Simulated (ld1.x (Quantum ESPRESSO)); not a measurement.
# PBE PAW dataset for Cs (Z = 55), scalar-relativistic all-electron reference.

* Element: Cs
* Generator: ld1.x (Quantum ESPRESSO) 7.5
* Type: PAW
* Functional: PBE
* Relativity: scalar-relativistic
* Frozen core: [Xe]
* Valence charge: 1
* Reference configuration: 5d0 6s1 6p0
* Partial waves: 6s (bound): rcut 3.15, rcutus 3.80 bohr; 6s channel at 2.35 Ry: rcut 3.15, rcutus 3.80 bohr; 6p (bound, empty): rcut 3.40, rcutus 4.65 bohr; 6p channel at 0.45 Ry: rcut 3.40, rcutus 4.65 bohr; 5d (bound, empty): rcut 3.10, rcutus 4.25 bohr; 5d channel at 1.5 Ry: rcut 3.10, rcutus 4.25 bohr
* Local potential: all-electron potential smoothed inside 3.70 bohr (lloc = -1)
* Core correction: Bessel-smoothed model core inside 3.80 bohr
* Augmentation charge: BESSEL, radius 2.30 bohr

All-electron outer shells of the reference configuration (PBE, scalar-relativistic, ld1.x):

| shell | level (eV) | outermost node (bohr) | outermost maximum (bohr) |
| --- | --- | --- | --- |
| 5s | -26.73 | 0.82 | 1.54 |
| 5p | -13.52 | 0.89 | 1.79 |
| 6s | -2.09 | 2.11 | 4.80 |
| 6p | -0.74 | 2.61 | 6.72 |
| 5d | -0.38 | 1.06 | 3.51 |

Problem. Is a potential produced?

Solution. No. ld1.x (Quantum ESPRESSO) 7.5 stopped with "new_paw_hamiltonian: negative rho": the spherical valence density built from the smooth waves and the augmentation charge turned negative at some radius.

Timing: the calculation behind this lasted 0.22 s of wall time on one thread (processor not recorded).
